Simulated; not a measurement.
Geometry (Å), basis def2-QZVPPD:
```xyz
6

B     -0.78702    -0.07364    -0.22743
N      0.62686    -0.01379     0.05456
H     -1.46394    -0.58590     0.67349
H     -1.34792     1.02959    -0.25111
H      1.02167     0.43015     0.87978
H      1.33729    -0.40907    -0.54693
```

Output of a run of the program:

```
WARN dft: RAYON_NUM_THREADS=1 ignored (pool sized by the plan → 1); use --threads N
Functional definition: HF
integrals: 0.09 GiB planned
770 factors; their error is unknown
mean field: 0.95 GiB planned
mean field evaluation 1: about -2211.9432 eV, gradient 2.0e1 eV
mean field evaluation 2: about -2213.7103 eV, gradient 1.1e1 eV
mean field evaluation 4: about -2214.3158 eV, gradient 1.3e0 eV
mean field evaluation 8: about -2214.4352 eV, gradient 1.4e-1 eV
mean field evaluation 16: about -2211.9527 eV, gradient 2.0e1 eV
mean field -2214.44320121 eV, -81.3792866408 hartree, gradient 2.2e-5 eV, S^2 2.022683; 0 other end points of the search recorded, 0 dependent functions left out
reference -2214.44320121 eV, -81.3792866408 hartree; 9, 7 occupied and 249, 251 virtual orbitals, 770 factors
Total energy: -2214.44320121 eV, -81.3792866408 hartree
```

Q: Write an input that produces this run.

A: This is not unique; one that fits is 
```yaml
crystal:
  periodic: [false, false, false]
  atoms:
    - {symbol: B, position_ang: [-0.78702165, -0.07364242, -0.22743034]}
    - {symbol: N, position_ang: [0.62685766, -0.01379380, 0.05455992]}
    - {symbol: H, position_ang: [-1.46393857, -0.58590109, 0.67348775]}
    - {symbol: H, position_ang: [-1.34791632, 1.02958718, -0.25110516]}
    - {symbol: H, position_ang: [1.02167315, 0.43014852, 0.87977821]}
    - {symbol: H, position_ang: [1.33728634, -0.40906593, -0.54692852]}
basis:
  gaussian:
    orbitals: def2-QZVPPD.json
hamiltonian:
  xc: hf
magnetization: {spin_polarized: true, initial_magnetization: 2}
``` A basis named .json is the Basis Set Exchange file of that set.

Keys are those of the program.
